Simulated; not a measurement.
`[SiH3]NC[SiH2]Cl`. The species carries charge 0 and has multiplicity 1.

Cartesian coordinates in Å:
```
Si 0.466 -1.211 1.771
N -0.200 0.016 0.765
C -0.505 -0.183 -0.645
Si 0.038 1.375 -1.535
Cl -0.543 1.347 -3.514
H 1.704 -1.724 1.127
H 0.768 -0.588 3.085
H -0.432 -2.384 1.992
H -0.738 0.750 1.199
H 0.086 -1.021 -1.030
H -1.556 -0.435 -0.839
H -0.599 2.550 -0.889
H 1.512 1.509 -1.487
```

Q: List the harmonic frequencies (cm⁻¹, unscaled) at PBE0-D4/def2-TZVP. (An estimate is asked.)

A: the program gave: 36, 63, 96, 143, 207, 242, 399, 485, 542, 673, 677, 700, 747, 797, 851, 884, 918, 949, 959, 984, 1131, 1184, 1261, 1412, 1458, 2179, 2220, 2227, 2236, 2252, 3018, 3081, 3623.

Q: Is this a minimum?

A: Yes, all 33 modes are real.

Q: Give the ideal-gas thermochemistry at 298.15 K and 1 bar (rigid rotor, harmonic oscillator; point group C1, symmetry number 1).

A: Zero-point energy 231.1 kJ/mol; H(298) − E = 256.1 kJ/mol; entropy 391.0 J/(mol·K), of which translation 169.1, rotation 118.9, vibration 102.9; G(298) − E = 139.6 kJ/mol. Modes under 100 cm⁻¹ are hindered rotations or soft bends, so the harmonic entropy is rough.

Wall-clock times of runs on this molecule (13 atoms): PBE0-D4/def2-TZVP relaxation, 2.1 min; PBE0-D4/def2-TZVP vibrational analysis, 4.1 min. They ran on 4 threads of Arm Neoverse V1. The hosts were shared with other jobs. The program was a development build.
